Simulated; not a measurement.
Question: These are the eigenvalues of the occupied orbitals of an atom or ion with whole-number occupations (hartree). Calculated with a radial shooting solver on a logarithmic mesh with Libxc functionals: non-relativistic Kohn-Sham, TPSS, spin-polarised, spherical densities, point nucleus; meta-GGA in the generalised Kohn-Sham scheme.

orbital  eigenvalue
1s down   -4508.792
1s up     -4508.791
2s up     -891.3269
2s down   -891.0513
2p up     -868.2167
2p down   -868.0117
3s up     -312.8651
3s down   -312.7651
3p up     -301.8604
3p down   -301.7491
3d up     -281.7226
3d down   -281.5100
4s up     -150.6062
4s down   -150.0578
4p up     -145.4393
4p down   -144.8750
4d up     -136.2359
4d down   -135.6440

Which element is it, and in what charge state? The configuration may be excited. Open shells, if any, are filled with parallel spins first.

Answer: Z = 100, fermium, charge +58: Fm58+ in [Kr] 4d6. The list shows which subshells hold electrons but not how many an open one holds; the 1s level, -4508.8 hartree, gives Z - s = 95.0 by -(Z - s)^2/2, which with screening narrows Z to a few neighbours, and the depths of the outer levels then fix element, charge and occupations together.

Timing: the calculation behind this took 0.15 s of wall time on one thread (processor not recorded).
